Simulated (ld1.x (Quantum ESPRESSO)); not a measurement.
## Cu (Z = 29): PAW pseudisation with LDA (PZ), scalar-relativistic reference atom.

ld1.x (Quantum ESPRESSO) 7.5 input, shortened:

```
&input
   title='Cu', zed=29., rel=1, dft='PZ', iswitch=3,
   config='[Ar] 3d10 4s0 4p1 4f-2'
 /
 &inputp
   pseudotype=3, lpaw=.true., tm=.true., lloc=-1, rcloc=1.04,
   nlcc=.true., new_core_ps=.true., rcore=1.00,
   which_augfun='BESSEL', rmatch_augfun=0.90
 /
8
4S  1  0   0.00   0.00  1.46  1.82  0.0
4S  1  0   0.00   0.10  1.46  1.82  0.0
4P  2  1   1.00   0.00  2.50  3.46  0.0
4P  2  1   0.00   1.45  2.50  3.46  0.0
3D  3  2  10.00   0.00  0.90  1.22  0.0
3D  3  2   0.00   4.05  0.90  1.22  0.0
4F  4  3  -2.00   0.35  2.50  3.18  0.0
4F  4  3  -2.00   3.05  2.50  3.18  0.0
 &test
   configts(1)='3d10 4s0 4p1'
 /
```

All-electron outer shells of the reference configuration (LDA (PZ), scalar-relativistic, ld1.x):

```csv
shell,level (eV),outermost node (bohr),outermost maximum (bohr)
3s,-116.25,0.29,0.61
3p,-74.14,0.26,0.62
3d,-7.40,–,0.60
4s,-6.32,0.89,2.19
4p,-1.86,0.97,3.22
```

Results:

```
Ghost test                                : ghost state, extra bound levels that the all-electron valence spectrum of the same l lacks: s at -126.9 eV (p not tested); a true bound ghost makes a file unfit for plane-wave use (spherical-Bessel basis up to 400 Ry, 20 bohr box)
Configuration tests                       : test run stopped at test 7 of 9 (negative rho)
Lowest eigenvalue of the overlap operator : -0.11 (p channel); it is negative, so in a basis up to 400 Ry S is not positive definite and the file is unfit for use
```

Note: ghost state, extra bound levels that the all-electron valence spectrum of the same l lacks: s at -126.9 eV (p not tested). A true bound ghost makes a file unfit for plane-wave use. Its overlap operator is not positive definite in a basis up to 400 Ry (lowest eigenvalue p -0.11), so the file is unfit for use: the generalised eigenproblem breaks down once the basis is large enough, and its test numbers describe a broken file.

Generation and tests took about 1.9 s on one core of a shared server CPU.
